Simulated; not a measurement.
Reactions of `C=[C](F)[InH2]`.

Isolated molecules relaxed with PBE0-D4/def2-TZVP; ΔE leaves out vibrations. CBS: MP2 limit from def2 TZ/QZ plus the TZ coupled-cluster correction, frozen cores. This one scheme is used for every species. Elements past krypton have def2 core potentials. For In outer-core shells are correlated without core-valence functions, which leaves a few kJ/mol of doubt a bond. Each species was taken in one conformer, which may not be the lowest. Close contacts that the SMILES don't draw, and that count in the energies: S···B 2.08 Å in `B[SiH](F)S`; S···B 2.09 Å in `B[SiH](F)[S][InH2]`.

Q: Order these by ΔE at CCSD(T)/CBS, lowest first. (An estimate is asked.)
A. `C=[C](F)[InH2]` + `C[S][AlH][OH]` → `C[S][AlH][O][InH2]` + `C=CF`
B. `C=[C](F)[InH2]` + `C=C[O][AlH][OH]` → `C=C[O][InH2]` + `C=[C](F)[AlH][OH]`
C. `C=[C](F)[InH2]` + `B[SiH](F)S` → `B[SiH](F)[S][InH2]` + `C=CF`
D. `C=[C](F)[InH2]` + CH₃SH → `C=C(F)SC` + `[InH3]`
E. `C=[C](F)[InH2]` + H₂O → `[OH][InH2]` + `C=CF`
F. `C=[C](F)[InH2]` + H₂S → `C=C(F)S` + `[InH3]`
G. `C=[C](F)[InH2]` + `CCNC` → `CC[N](C)[InH2]` + `C=CF`
H. `C=[C](F)[InH2]` + `COC(=N)O` → `N=C(O)[O][InH2]` + `C=C(C)F`

A: C (-160.8 kJ/mol), H (-142.9 kJ/mol), A (-73.5 kJ/mol), E (-54.4 kJ/mol), G (-41.1 kJ/mol), D (+22.0 kJ/mol), F (+41.0 kJ/mol), B (+64.3 kJ/mol).

Largest T1 diagnostic: 0.017, for `[OH][InH2]`.

Wall times of runs on species here: PBE0-D4/def2-TZVP vibrational analysis (20 runs), 0.8 s to 3.6 min each. They ran on 2 to 8 threads of various AMD EPYC, Arm Neoverse and Intel Xeon processors (where recorded), plus one NVIDIA H100 GPU for 2 of the runs. Some shared hosts and GPUs; development build.
